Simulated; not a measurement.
def2 core potentials replace the inner electrons of Sn.

## football cage [(HSn)11(vinylSn)O14(OH)6]2+, five-coordinate site (charge 2, multiplicity 1)

Method: CAM-B3LYP-D3(BJ)/def2-SVP // PBE-D3(BJ)/def2-SVP run with an electronic-structure code.

HOMO: -14.40 eV
LUMO: -6.41 eV
HOMO–LUMO gap: 7.99 eV
total energy: -4162.8133 Ha

```xyz
54

Sn     2.8266     0.1267    -0.2113
Sn     1.0932     2.9037     0.1863
Sn    -2.1605     2.8210    -0.2905
Sn    -3.7253    -0.0414     0.1419
Sn    -2.0204    -2.8275    -0.2492
Sn     1.2350    -2.7304     0.2337
O      2.0501     1.4379     1.3019
O     -0.6981     2.9474     1.2564
O     -2.9585     1.5589     1.2342
O     -2.8846    -1.5870     1.2586
O     -0.5530    -2.8498     1.2988
O      2.1566    -1.2167     1.3297
Sn     1.4700     0.1052     2.8780
Sn    -1.5265     1.7384     2.8340
Sn    -1.4460    -1.6705     2.8610
O     -0.4932     0.0492     2.0442
O      0.3698     1.6874     3.8560
O     -2.3779     0.0204     3.8212
O      0.4627    -1.5347     3.8552
O      1.9633     1.6743    -1.3234
O     -0.3767     2.9319    -1.3628
O     -3.0615     1.2943    -1.3872
O     -2.9922    -1.3603    -1.3678
O     -0.2356    -2.8729    -1.3192
O      2.0108    -1.4723    -1.2903
Sn     0.5251     1.7460    -2.9196
Sn    -2.3903    -0.0262    -2.9497
Sn     0.6018    -1.6613    -2.8919
O     -0.4352     0.0274    -2.1047
O     -1.3685     1.5864    -3.9516
O     -1.2925    -1.6024    -3.9301
O      1.5053     0.0578    -3.8411
H      1.8970     4.4055     0.3281
H     -3.0481     4.2721    -0.4556
H     -5.4300    -0.0815     0.2570
H     -2.8390    -4.3216    -0.3857
H      2.1131    -4.1885     0.3930
H      2.8755     0.1538     3.8638
H     -2.2839     2.9604     3.7719
H     -2.1404    -2.9124     3.8206
H      0.7193     2.3521     4.4801
H     -3.1013     0.0099     4.4767
H      0.7941    -2.0869     4.5889
H      1.2039     2.9900    -3.8887
H     -3.8056    -0.0692    -3.9201
H      1.3453    -2.8824    -3.8424
H     -1.7627     2.2370    -4.5640
H     -1.6603    -2.2904    -4.5176
H      1.9846     0.0625    -4.6917
C      4.9502     0.1080    -0.2502
C      5.6216    -0.6912     0.5951
H      5.4467     0.7766    -0.9730
H      5.1210    -1.3568     1.3184
H      6.7259    -0.7077     0.5948
```
Charge +2, spin multiplicity 1.
